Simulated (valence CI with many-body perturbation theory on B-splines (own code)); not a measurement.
# Energy levels of Es LXVI

Computed by configuration interaction combined with many-body perturbation theory (CI+MBPT): six valence electrons over a frozen Dirac-Fock core [Ar] 3d10, a basis of 9 s, 9 p, 8 d, 6 f, 3 g, 1 h functions for each j, with the one-electron correlation potential Σ1, the two-electron term Σ2, the three-electron term Σ3, Breit, model QED; selected CI, second order for the rest, scaled by the run's own slope (own B-spline code, finite nucleus).

No measured spectrum was set against this ion. As an estimate, large intervals hold to a few tenths of a per cent, small ones and those within an open d or f shell to about a per cent. Among the levels kept, up to 680 cm⁻¹ of a level comes from second order outside the variational space, and about a tenth of that is noise between levels of different J, which matters for small intervals.

Levels 1 to 41 of 41, with energies above the lowest level, (4s^2 4p1/2^2 4p3/2^2) J=2. "Leading %" is the weight of the configuration and term that name the level; weights of strongly mixed levels are sums over their largest components and can fall short, and the name can then belong to a minority configuration. In the jj column 3d3/2^4 stands for four electrons in 3d with j = 3/2.

```tsv
No.	Configuration	Term	J	E (× 10³ cm⁻¹)	Leading %	Leading jj	Second component
1	4s2.4p4	3P	2	0.00	67	4s^2 4p1/2^2 4p3/2^2 (100 %)	32 % 4s2.4p4 1D
2	4s2.4p4	1S	0	109.02	65	4s^2 4p1/2^2 4p3/2^2 (99 %)	34 % 4s2.4p4 3P
3	4s2.4p3.4d	3D°	2	1988.9	32	4s^2 4p1/2^2 4p3/2 4d3/2 (99 %)	20 % 4s2.4p3.4d 3F°
4	4s2.4p3.4d	3P°	0	2026.2	64	4s^2 4p1/2^2 4p3/2 4d3/2 (100 %)	24 % 4s2.4p3.4d 5D°
5	4s2.4p3.4d	3D°	1	2037.1	35	4s^2 4p1/2^2 4p3/2 4d3/2 (99 %)	28 % 4s2.4p3.4d 3P°
6	4s2.4p3.4d	3F°	3	2040.1	27	4s^2 4p1/2^2 4p3/2 4d3/2 (99 %)	22 % 4s2.4p3.4d 3G°
7	4s2.4p3.4d	3F°	4	2741.2	51	4s^2 4p1/2^2 4p3/2 4d5/2 (100 %)	24 % 4s2.4p3.4d 5D°
8	4s2.4p3.4d	3D°	2	2797.7	34	4s^2 4p1/2^2 4p3/2 4d5/2 (99 %)	22 % 4s2.4p3.4d 3P°
9	4s2.4p3.4d	3D°	3	2918.5	45	4s^2 4p1/2^2 4p3/2 4d5/2 (98 %)	16 % 4s2.4p3.4d 1F°
10	4s2.4p3.4d	3D°	1	2968.2	33	4s^2 4p1/2^2 4p3/2 4d5/2 (99 %)	29 % 4s2.4p3.4d 3P°
11	4s2.4p4	3P	1	3688.8	99	4s^2 4p1/2 4p3/2^3 (99 %)	
12	4s2.4p4	1D	2	3738.9	67	4s^2 4p1/2 4p3/2^3 (99 %)	32 % 4s2.4p4 3P
13	4s2.4p2.4d2	3F	2	4017.7	40	4s^2 4p1/2^2 4d3/2^2 (99 %)	22 % 4s2.4p2.4d2 5G
14	4s2.4p2.4d2	3P	0	4133.3	59	4s^2 4p1/2^2 4d3/2^2 (99 %)	25 % 4s2.4p2.4d2 5D
15	4s2.4p2.4d2	3F	3	4807.5	31	4s^2 4p1/2^2 4d3/2 4d5/2 (92 %)	19 % 4s2.4p2.4d2 5G
16	4s2.4p2.4d2	1G	4	4835.0	20	4s^2 4p1/2^2 4d3/2 4d5/2 (80 %)	18 % 4s2.4p2.4d2 3H
17	4s2.4p2.4d2	3F	2	4858.6	20	4s^2 4p1/2^2 4d3/2 4d5/2 (94 %)	15 % 4s2.4p2.4d2 3P
18	4s2.4p2.4d2	3P	1	4892.4	38	4s^2 4p1/2^2 4d3/2 4d5/2 (99 %)	31 % 4s2.4p2.4d2 5D
19	4s2.4p3.4f	3F	3	5025.0	30	4s^2 4p1/2^2 4p3/2 4f5/2 (92 %)	19 % 4s2.4p3.4f 3G
20	4s2.4p3.4f	3F	2	5066.3	37	4s^2 4p1/2^2 4p3/2 4f5/2 (94 %)	20 % 4s2.4p3.4f 3D
21	4s2.4p3.4f	3D	1	5086.9	59	4s^2 4p1/2^2 4p3/2 4f5/2 (99 %)	24 % 4s2.4p3.4f 5F
22	4s.4p5	3P°	2	5119.2	93	4s 4p1/2^2 4p3/2^3 (93 %)	
23	4s2.4p3.4f	3G	4	5126.8	24	4s^2 4p1/2^2 4p3/2 4f5/2 (72 %)	14 % 4s2.4p3.4f 5F
24	4s.4p5	1P°	1	5271.7	54	4s 4p1/2^2 4p3/2^3 (86 %)	32 % 4s.4p5 3P°
25	4s2.4p3.4f	3G	5	5287.1	52	4s^2 4p1/2^2 4p3/2 4f7/2 (99 %)	24 % 4s2.4p3.4f 5F
26	4s2.4p3.4f	3F	3	5289.1	33	4s^2 4p1/2^2 4p3/2 4f7/2 (98 %)	21 % 4s2.4p3.4f 3D
27	4s2.4p3.4f	3F	4	5299.9	40	4s^2 4p1/2^2 4p3/2 4f7/2 (80 %)	18 % 4s2.4p3.4f 1G
28	4s2.4p3.4f	1D	2	5380.6	26	4s^2 4p1/2^2 4p3/2 4f7/2 (94 %)	19 % 4s2.4p3.4f 3F
29	4s2.4p3.4d	3F°	2	5621.0	44	4s^2 4p1/2 4p3/2^2 4d3/2 (99 %)	29 % 4s2.4p3.4d 5D°
30	4s2.4p3.4d	5D°	1	5623.4	43	4s^2 4p1/2 4p3/2^2 4d3/2 (97 %)	42 % 4s2.4p3.4d 3D°
31	4s2.4p3.4d	5D°	0	5632.2	55	4s^2 4p1/2 4p3/2^2 4d3/2 (99 %)	23 % 4s2.4p3.4d 1S°
32	4s2.4p3.4d	3G°	3	5668.9	36	4s^2 4p1/2 4p3/2^2 4d3/2 (98 %)	27 % 4s2.4p3.4d 3F°
33	4s2.4p2.4d2	3F	4	5704.0	29	4s^2 4p1/2^2 4d5/2^2 (90 %)	11 % 4s2.4p2.4d2 5D
34	4s2.4p3.4d	3G°	4	5710.7	50	4s^2 4p1/2 4p3/2^2 4d3/2 (99 %)	38 % 4s2.4p3.4d 1G°
35	4s2.4p2.4d2	3P	2	5725.4	20	4s^2 4p1/2^2 4d5/2^2 (95 %)	16 % 4s2.4p2.4d2 3F
36	4s2.4p3.4d	3F°	2	5784.0	68	4s^2 4p1/2 4p3/2^2 4d3/2 (98 %)	19 % 4s2.4p3.4d 1D°
37	4s2.4p2.4d2	3P	0	5824.2	62	4s^2 4p1/2^2 4d5/2^2 (98 %)	21 % 4s2.4p2.4d2 1S
38	4s2.4p3.4d	3D°	3	5883.6	36	4s^2 4p1/2 4p3/2^2 4d3/2 (98 %)	25 % 4s2.4p3.4d 1F°
39	4s2.4p3.4d	3D°	2	5905.2	32	4s^2 4p1/2 4p3/2^2 4d3/2 (95 %)	29 % 4s2.4p3.4d 3P°
40	4s2.4p3.4d	3P°	1	5927.1	39	4s^2 4p1/2 4p3/2^2 4d3/2 (92 %)	36 % 4s2.4p3.4d 3S°
41	4s2.4p3.4d	3D°	1	6009.0	46	4s^2 4p1/2 4p3/2^2 4d3/2 (95 %)	34 % 4s2.4p3.4d 1P°
```

The ionisation energy to 4s2.4p3 2P°_3/2 of the next ion comes out as 4626.5 eV (NIST: 4620 ± 30 eV (theoretical)). All 41 levels together are meant to be complete up to 6015.3 × 10³ cm⁻¹.

The run behind this took 13 min (wall time) on one thread of Intel Xeon at 2.3 GHz. The host was shared, so the time is rough.
